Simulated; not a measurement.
C₁₅H₁₅Br₃CrN₃⁺, that is fac-CrBr3(py)3 with one electron fewer. Total charge 1; triplet. Geometry PBE-D4/def2-SVP, that of the neutral quartet; atoms count from 1.

```xyz
37

Cr    0.8586   -0.9911    1.2782
Br    1.3424   -3.3752    1.1102
N     0.3189    1.0835    1.2507
C    -0.3425    1.6355    0.2106
C    -0.7207    2.9822    0.1845
C    -0.4003    3.7918    1.2841
C     0.2895    3.2188    2.3615
C     0.6336    1.8622    2.3116
H    -0.5743    0.9656   -0.6306
H    -1.2591    3.3801   -0.6874
H    -0.6847    4.8551    1.2997
H     0.5651    3.8109    3.2457
H     1.1741    1.3570    3.1256
Br    3.0952   -0.3691    2.0442
N    -1.1815   -1.3663    0.6040
C    -1.4862   -2.3166   -0.3043
C    -2.7982   -2.5779   -0.7185
C    -3.8471   -1.8362   -0.1607
C    -3.5363   -0.8665    0.8028
C    -2.1988   -0.6674    1.1599
H    -0.6423   -2.9235   -0.6612
H    -2.9830   -3.3688   -1.4594
H    -4.8905   -2.0219   -0.4580
H    -4.3198   -0.2713    1.2933
H    -1.9178    0.0422    1.9507
Br   -0.0157   -1.1449    3.5575
N     1.6378   -0.6837   -0.7421
C     2.2824    0.4724   -1.0261
C     2.8582    0.7313   -2.2738
C     2.7852   -0.2479   -3.2745
C     2.1448   -1.4563   -2.9740
C     1.5933   -1.6346   -1.6989
H     2.3723    1.1900   -0.1992
H     3.3723    1.6884   -2.4421
H     3.2372   -0.0786   -4.2637
H     2.0813   -2.2722   -3.7081
H     1.1564   -2.5969   -1.3919
```

Single mean-field runs in def2-TZVP are fitted with def2-universal-jkfit. The charge 1 triplet is spin-contaminated (final ⟨S²⟩ up to 3.05, 2.00 for a pure state). At PBE0-D4/def2-TZVP a quintet of charge 1 lies 0.05 eV below the triplet at the same geometry.

Question: Estimate the Mulliken populations of the heavy atoms from the PBE0/def2-TZVP orbitals of the program.

Answer: 
| atom | charge (e) | spin (α − β) | d electrons |
| --- | --- | --- | --- |
| Cr1 | 0.12 | 3.40 | 4.55 |
| Br2 | -0.13 | -0.33 | – |
| N3 | -0.14 | -0.09 | – |
| C4 | -0.05 | 0.02 | – |
| C5 | -0.08 | -0.02 | – |
| C6 | -0.11 | 0.02 | – |
| C7 | -0.11 | -0.01 | – |
| C8 | 0.00 | 0.02 | – |
| Br14 | -0.09 | -0.43 | – |
| N15 | -0.07 | -0.09 | – |
| C16 | 0.00 | 0.02 | – |
| C17 | -0.13 | -0.02 | – |
| C18 | -0.10 | 0.02 | – |
| C19 | -0.12 | -0.01 | – |
| C20 | -0.02 | 0.01 | – |
| Br26 | -0.09 | -0.43 | – |
| N27 | -0.08 | -0.09 | – |
| C28 | -0.02 | 0.01 | – |
| C29 | -0.12 | -0.01 | – |
| C30 | -0.10 | 0.02 | – |
| C31 | -0.14 | -0.02 | – |
| C32 | -0.01 | 0.02 | – |
Mulliken values depend strongly on the basis.

Question: Where does the spin sit?

Answer: Summed by element: Cr 3.40, Br -1.18, N -0.28, C 0.04, H 0.00, of 2 unpaired in all. Largest on single atoms: Cr1 3.40, Br26 -0.43, Br14 -0.43.

Question: And the Mayer bond orders between heavy atoms (over 0.3)?

Answer: Cr1–Br2 0.92 (2.44 Å); Cr1–N3 0.48 (2.14 Å); Cr1–Br14 0.89 (2.44 Å); Cr1–N15 0.48 (2.18 Å); Cr1–Br26 0.89 (2.45 Å); Cr1–N27 0.48 (2.19 Å); N3–C4 1.30 (1.35 Å); N3–C8 1.32 (1.35 Å); C4–C5 1.45 (1.40 Å); C5–C6 1.42 (1.40 Å); C6–C7 1.44 (1.40 Å); C7–C8 1.46 (1.40 Å); N15–C16 1.35 (1.35 Å); N15–C20 1.30 (1.35 Å); C16–C17 1.48 (1.40 Å); C17–C18 1.45 (1.40 Å); C18–C19 1.43 (1.40 Å); C19–C20 1.48 (1.40 Å); N27–C28 1.30 (1.35 Å); N27–C32 1.35 (1.35 Å); C28–C29 1.48 (1.40 Å); C29–C30 1.43 (1.40 Å); C30–C31 1.45 (1.40 Å); C31–C32 1.49 (1.40 Å).
